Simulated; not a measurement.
Values are calculated unless marked as measured or tabulated.
All-electron atom: the tin ion Sn3+ in [Kr] 4d10 5s1. Level of theory: Dirac Kohn-Sham, LDA (Slater exchange, Perdew-Wang correlation), spin-unpolarised, spherical densities, point nucleus (a radial shooting solver on a logarithmic mesh with Libxc functionals).

Radial electron density D(r) = 4 pi r^2 rho(r):

| r (bohr) | D(r) (e/bohr) |
|---|---|
| 0.003538 | 12.85 |
| 0.004681 | 19.30 |
| 0.006194 | 27.96 |
| 0.008196 | 38.59 |
| 0.01084 | 50.04 |
| 0.01435 | 59.89 |
| 0.01898 | 65.01 |
| 0.02512 | 63.58 |
| 0.03324 | 58.26 |
| 0.04362 | 56.78 |
| 0.05772 | 65.51 |
| 0.07637 | 79.06 |
| 0.101 | 80.56 |
| 0.1337 | 65.78 |
| 0.1769 | 57.08 |
| 0.2341 | 65.55 |
| 0.3097 | 62.68 |
| 0.4098 | 36.83 |
| 0.5422 | 20.73 |
| 0.7174 | 23.05 |
| 0.9492 | 20.60 |
| 1.246 | 11.27 |
| 1.648 | 4.239 |
| 2.181 | 1.336 |
| 2.886 | 0.3324 |
| 3.818 | 0.04632 |
| 5.052 | 0.002471 |

D(r) has 4 maxima, at r = 0.0206, 0.0903, 0.264, 0.777 bohr, and minima at 0.0403, 0.173, 0.573 bohr, inside which lie 2.04, 11.18, 29.05 electrons.

The calculation behind this took 0.16 s on one thread (processor not recorded).
